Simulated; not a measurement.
The numbers below are computed, except where a source is named.
Task: U3+, configuration [Rn] 5f2.75 6f0.25 (fractional occupations, a model configuration). Code: a radial shooting solver on a logarithmic mesh with Libxc functionals. Model: Dirac Kohn-Sham, BP86, spin-unpolarised, spherical densities, finite nucleus; open shells fill j = l - 1/2 first; Fermi nuclear charge, rms radius 5.8571 fm.

Spin-orbit splittings of the eigenvalues, e(l+1/2) - e(l-1/2), with zeta = 2 splitting/(2l+1) and mean radii in bohr:

| shell | occ. | splitting (eV) | zeta (eV) | <r> j=l-1/2 | <r> j=l+1/2 |
|---|---|---|---|---|---|
| 2p | 6 | 3828 | 2552 | 0.04576 | 0.05599 |
| 3p | 6 | 881.9 | 587.9 | 0.1382 | 0.1566 |
| 3d | 10 | 179.0 | 71.59 | 0.1351 | 0.1405 |
| 4p | 6 | 229.9 | 153.2 | 0.3183 | 0.3548 |
| 4d | 10 | 42.29 | 16.92 | 0.3516 | 0.3626 |
| 4f | 14 | ? | ? | 0.3520 | 0.3575 |
| 5p | 6 | 54.36 | 36.24 | 0.6948 | 0.7739 |
| 5d | 10 | 8.066 | 3.226 | 0.8678 | 0.8959 |
| 5f | 2.75 | 0.8945 | 0.2556 | 1.380 | 1.412 |
| 6p | 6 | 9.296 | 6.197 | 1.624 | 1.832 |
| 6f | 0.25 | 0.05897 | 0.01685 | 5.173 | 5.219 |

Estimate the 4f splitting.

Result: 11.02 eV (zeta = 3.147 eV).

The run behind this took 0.28 s on one thread of Arm Neoverse N1. The host was shared, so the time is rough.
